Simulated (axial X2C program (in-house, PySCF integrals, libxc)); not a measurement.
OCmO(+3): the levels of the configuration f(δφ)3 f(π)0

Calculated with an in-house all-electron X2C program for linear molecules (integrals from PySCF): two-component X2C with atomic mean-field Coulomb and Gaunt terms, basis O dyall-v3z, Cm dyall-v3z (cores contracted in-house). Orbitals come from Hartree–Fock averaged over the configuration Cm f(δφ)3 f(π)0; CI then distributes these electrons over the f(δφ), f(π) shells of Cm.

O–Cm–O held linear, both bonds 1.568 Å (near the minimum of the configuration average).

Active spinors (ω > 0):

```csv
shell,ω,ε (eV),character
f(δφ),3/2,-30.13,98% Cm f
f(δφ),5/2,-30.02,100% Cm f
f(δφ),5/2,-28.89,100% Cm f
f(δφ),7/2,-28.51,100% Cm f
f(π),1/2,-22.37,"60% Cm f, 32% O p, 5% Cm p"
f(π),3/2,-21.76,"59% Cm f, 34% O p, 4% Cm p"
```

Lowest levels of this model:

```json
{"Ω": "3/2", "energy (cm⁻¹)": "0", "g∥": "0.90", "configuration": "99% f(δφ)3"}
{"Ω": "5/2", "energy (cm⁻¹)": "1973", "g∥": "4.16", "configuration": "100% f(δφ)3"}
{"Ω": "7/2", "energy (cm⁻¹)": "7262", "g∥": "8.06", "configuration": "100% f(δφ)3"}
{"Ω": "3/2", "energy (cm⁻¹)": "7940", "g∥": "1.39", "configuration": "99% f(δφ)3"}
{"Ω": "1/2", "energy (cm⁻¹)": "8352", "g∥": "1.86", "configuration": "98% f(δφ)3"}
{"Ω": "5/2", "energy (cm⁻¹)": "9282", "g∥": "5.67", "configuration": "99% f(δφ)3"}
{"Ω": "9/2", "energy (cm⁻¹)": "11831", "g∥": "11.79", "configuration": "100% f(δφ)3"}
{"Ω": "13/2", "energy (cm⁻¹)": "12507", "g∥": "12.04", "configuration": "99% f(δφ)3"}
{"Ω": "7/2", "energy (cm⁻¹)": "13631", "g∥": "9.44", "configuration": "99% f(δφ)3"}
{"Ω": "15/2", "energy (cm⁻¹)": "14814", "g∥": "14.74", "configuration": "100% f(δφ)3"}
{"Ω": "5/2", "energy (cm⁻¹)": "18255", "g∥": "5.60", "configuration": "99% f(δφ)3"}
{"Ω": "3/2", "energy (cm⁻¹)": "18680", "g∥": "3.49", "configuration": "97% f(δφ)3"}
{"Ω": "5/2", "energy (cm⁻¹)": "20588", "g∥": "4.47", "configuration": "99% f(δφ)3"}
{"Ω": "7/2", "energy (cm⁻¹)": "22137", "g∥": "8.18", "configuration": "98% f(δφ)3"}
{"Ω": "3/2", "energy (cm⁻¹)": "22885", "g∥": "2.07", "configuration": "98% f(δφ)3"}
{"Ω": "17/2", "energy (cm⁻¹)": "24687", "g∥": "18.00", "configuration": "100% f(δφ)3"}
{"Ω": "15/2", "energy (cm⁻¹)": "25050", "g∥": "15.36", "configuration": "98% f(δφ)3"}
{"Ω": "9/2", "energy (cm⁻¹)": "26866", "g∥": "10.14", "configuration": "97% f(δφ)3"}
{"Ω": "7/2", "energy (cm⁻¹)": "28195", "g∥": "7.49", "configuration": "98% f(δφ)3"}
```

g∥ is the magnitude of 2⟨Lz + ge Sz⟩ for the +Ω component.

(1) From Ω and g∥ of the lowest level, whose 2⟨Lz + ge Sz⟩ is positive, find ⟨Sz⟩ and ⟨Lz⟩ (ge = 2.0023).

Occupations of the active spinors in the lowest level by ω, shell by shell in order of energy: -7/2: 0.03; -5/2: 0.90 0.07; -3/2: 0.01 0.00; -1/2: 0.00; 1/2: 0.01; 3/2: 0.99 0.00; 5/2: 0.77 0.21; 7/2: 0.02. The leading determinant has weight 0.72 among 23.

This point took 4.4 s on 1 thread of Arm Neoverse V2 (shared host).

There is no dynamic correlation: spin–orbit spacings and, for f shells, spacings inside one term are the most reliable numbers, splittings between terms come out too wide, and energies between configurations are not reliable, so the lowest level need not be the ground state of the molecule. At most 6 roots were kept for each Ω > 0 (twice that for Ω = 0) within 3.5 eV of the lowest, so higher up levels can be missing between those listed; levels with Ω > 0 are doubly degenerate and listed once, Ω = 0 levels singly. Some active spinors are only partly of the character that their shell is named for, so the shell names and counts are nominal. States that fill the shells left empty in the average are placed too high. Along the bond the averaged SCF switches between close solutions, so this one may not be the lowest. The molecule was held linear; bending was not examined.

## Answers

(1) Ω = ⟨Lz⟩ + ⟨Sz⟩ = 3/2 and ⟨Lz⟩ + ge⟨Sz⟩ = 0.450, so ⟨Sz⟩ = -1.05 and ⟨Lz⟩ = 2.55.
